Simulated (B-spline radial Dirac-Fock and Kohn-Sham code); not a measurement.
# Subshell photoionisation cross sections of Pa⁺ against photon energy

System: the Pa⁺ ion in the configuration [Rn] 5f2 7s2.

These are calculated numbers from a B-spline atomic structure program; the model is a relativistic central-field model (Hartree-Slater potential of the initial state, Latter tail, multipole expansion of the photon field, Dirac-Fock thresholds). Values are in kb per electron; a dash marks an energy below the computed threshold. Values for outer subshells far above threshold carry numerical ripple of a few per cent.

```
hν (eV)     1s      2s     3p3/2       4s     5d3/2
    800      –       –         –        –      16.5
 1253.6      –       –         –        –      9.81
   2000      –       –         –     9.93      4.68
   2400      –       –         –     7.87      3.33
 5414.7      –       –      12.1     2.31     0.548
  12000      –       –      2.33    0.567    0.0608
  18000      –       –     0.879    0.260    0.0173
59318.2      –   0.329    0.0334   0.0208  0.000283
  68400      –   0.240    0.0219   0.0151  0.000168
  80000      –   0.169    0.0137   0.0105  9.49e-05
 100000      –   0.101   0.00693  0.00622  4.19e-05
 101000      –  0.0985   0.00673  0.00607  4.04e-05
 138000  0.428  0.0469   0.00258  0.00287  1.29e-05
 192000  0.185  0.0210  0.000936  0.00129  3.90e-06
```

At 192000 eV the multipoles beyond E1 give 23.8 % of 1s, 27.7 % of 2s, 50.9 % of 3p3/2, 28.9 % of 4s, 70.8 % of 5d3/2.
